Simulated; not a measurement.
A set of 12 reactions (ligand exchange), with CCSD(T)/CBS values in kJ/mol:

```csv
reaction,ΔE
`CO[Si](C)(O)Cl` + NH₃ → `CO[Si](C)(N)Cl` + H₂O,44.7
`S=C[SiH2][SnH3]` + `NCF` → `FC[NH][SnH3]` + `[SiH3]C=S`,38.5
`NC([TeH])[SiH2]F` + `CO[SiH2]N` → `CO[SiH2]N[SiH2]F` + `NC[TeH]`,-62.2
`CB(C)C=O` + `O[SiH3]` → `CB(C)O[SiH3]` + `C=O`,-138.0
`[Cl][In]([Cl])[Br]` + `O[SiH3]` → `[SiH3][O][In]([Cl])[Cl]` + HBr,86.6
`COB(C)F` + H₂S → `COB(F)S` + CH₄,-58.4
`BN(B)C` + `OC(F)Cl` → `BOC(F)Cl` + `BNC`,-27.3
`C=N[SiH](N)Cl` + NH₃ → `N[SiH](N)Cl` + `C=N`,-18.5
`N#C[SiH2]N[SiH3]` + PH₃ → `N#C[SiH2]P` + `N[SiH3]`,45.8
`NB(S)[SiH2][SiH3]` + `BNC=C` → `BN(C=C)[SiH2][SiH3]` + `NBS`,-39.9
`N/C(Cl)=[CH]/[AlH2]` + `CC(C)(C)O` → `CC(C)(C)[O][AlH2]` + `C=C(N)Cl`,-109.1
`NC[SiH2]S[SiH3]` + `CBN` → `CBN[SiH3]` + `NC[SiH2]S`,25.1
```

Computed with an electronic-structure code on PBE0-D4/def2-TZVP structures; ΔE is electronic, products minus reactants. CBS: MP2 limit from def2 TZ/QZ plus the TZ coupled-cluster correction, frozen cores. This one scheme is used for every species. DFT in def2-TZVPP. B3LYP here is the variant with VWN-RPA as its local correlation; programs differ in this. Elements past krypton have def2 core potentials. For Br, In, Sn, Te outer-core shells are correlated without core-valence functions, which leaves a few kJ/mol of doubt a bond. Scalar relativity is left out up to krypton. One conformer a species, not always the lowest.

Question: Give the mean, mean absolute and largest difference (level minus CCSD(T)/CBS, kJ/mol) for: PBE-D4, r2SCAN-D4, ωB97X-V, B2PLYP, PBE, r2SCAN, B3LYP, HF/def2-TZVPP, SCS-MP2/def2-TZVPP, CCSD/def2-TZVPP, MP2/def2-QZVPP, SCS-MP2/def2-QZVPP, HF/CBS(def2), CCSD/CBS(def2). (Estimate.)

Answer: Computed: 
| level | mean | mean absolute | largest |
| --- | --- | --- | --- |
| PBE-D4 | 6.6 | 10.4 | 20.0 |
| r2SCAN-D4 | 3.6 | 5.9 | 10.4 |
| ωB97X-V | 0.2 | 1.6 | 3.6 |
| B2PLYP | 0.1 | 2.2 | 5.2 |
| PBE | 6.7 | 11.0 | 24.5 |
| r2SCAN | 3.7 | 6.2 | 11.6 |
| B3LYP | 1.5 | 4.3 | 11.6 |
| HF/def2-TZVPP | -3.3 | 9.9 | -28.5 |
| SCS-MP2/def2-TZVPP | -2.3 | 4.0 | -8.1 |
| CCSD/def2-TZVPP | -1.6 | 3.2 | -8.4 |
| MP2/def2-QZVPP | -0.1 | 2.2 | -6.7 |
| SCS-MP2/def2-QZVPP | -2.0 | 3.3 | -7.0 |
| HF/CBS(def2) | -4.0 | 10.6 | -30.2 |
| CCSD/CBS(def2) | -0.6 | 1.8 | -5.6 |

The largest T1 diagnostic in the set is 0.015, for `[SiH3]C=S` (customary mark 0.02).

CCSD(T)/CBS is a level of theory with its own doubt, and the functionals carry their triple-zeta basis error, so these figures describe this set and don't rank the functionals.

Wall times of runs on species here (2 to 17 atoms): PBE-D4/def2-TZVPP single point (46 runs), 0.2 to 13 s each on 2 to 4 threads, plus one NVIDIA H100 GPU for 6 of the runs; wB97X-V/def2-TZVPP single point (46 runs), 0.45 to 19 s each on 2 to 4 threads, plus one NVIDIA H100 GPU for 6 of the runs; MP2/def2-QZVPP single point (34 runs), 4 to 70 s each on 2 to 4 threads, plus one NVIDIA H100 GPU for 7 of the runs; PBE0-D4/def2-TZVP vibrational analysis (32 runs), 0.8 s to 5.7 min each on 2 to 4 threads, plus one NVIDIA H100 GPU for one of the runs. They ran on various AMD EPYC, Arm Neoverse and Intel Xeon processors (where recorded). Some hosts and some GPUs were shared with other jobs. The program was a development build.
